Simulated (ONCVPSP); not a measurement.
**How hard is this Nd ONCV potential?**

ONCVPSP 4.0.1 input, shortened (lines: element, Z, core and valence counts, functional; n l f; lmax; l rc ep ncon nbas qcut; lloc lpopt rc5 dvloc0; l nproj debl; icmod fcfact rcfact), PBE, scalar-relativistic:

```
  Nd 60.00    9    4        4      upf
    1    0    2.00
    2    0    2.00
    2    1    6.00
    3    0    2.00
    3    1    6.00
    3    2   10.00
    4    0    2.00
    4    1    6.00
    4    2   10.00
    4    3    4.00
    5    0    2.00
    5    1    6.00
    6    0    1.00
    3
    0    2.75    0.00    4    9    3.50
    1    2.05    0.00    4    7    7.70
    2    2.80    0.24    5    8    3.00
    3    1.45    0.00    4    8   14.20
    4    2    1.05    1.00
    0    2    3.00
    1    1    0.70
    2    2    2.60
    3    2    1.40
    0    0.00    0.00
```

In the d channel the program set the typed energies aside and used 0.050, 2.650 Ha.

For each optimised wave give the share of its norm inside rc, the residual kinetic energy above qcut (Ha) and the cutoffs (Ha) for errors of 10, 1, 0.1 and 0.01 mHa per electron.

| wave | norm inside rc | residual KE | 10 mHa | 1 mHa | 0.1 mHa | 0.01 mHa |
| --- | --- | --- | --- | --- | --- | --- |
| 5s | 0.984 | 1.5e-05 | 2.3 | 3.2 | 4.0 | 9.8 |
| 6s | 0.149 | 1.1e-04 | 2.0 | 2.9 | 6.4 | 32.9 |
| 5p | 0.746 | 5.9e-08 | 11.4 | 16.2 | 20.0 | 23.0 |
| d projector 1 | 0.169 | 6.4e-03 | 4.1 | 8.9 | 23.8 | 28.5 |
| d projector 2 | 0.185 | 3.0e-01 | 6.7 | 12.6 | 23.5 | 31.1 |
| 4f | 0.780 | 3.3e-06 | 60.5 | 70.2 | 78.4 | 86.9 |
| f projector 2 | 0.133 | 3.3e-08 | 59.7 | 71.2 | 80.3 | 87.8 |

The occupied waves need 70 Ha and 78 Ha for 1 and 0.1 mHa. Note: no bound ghost flagged; GHOST(+) flagged for s at 6.6 eV, d at 482.7 eV. Tests left out (the all-electron energies of this program are off by 10 to 40 meV for near-neutral 4f atoms).

The ONCVPSP run behind this took 5.8 s on one thread (processor not recorded).
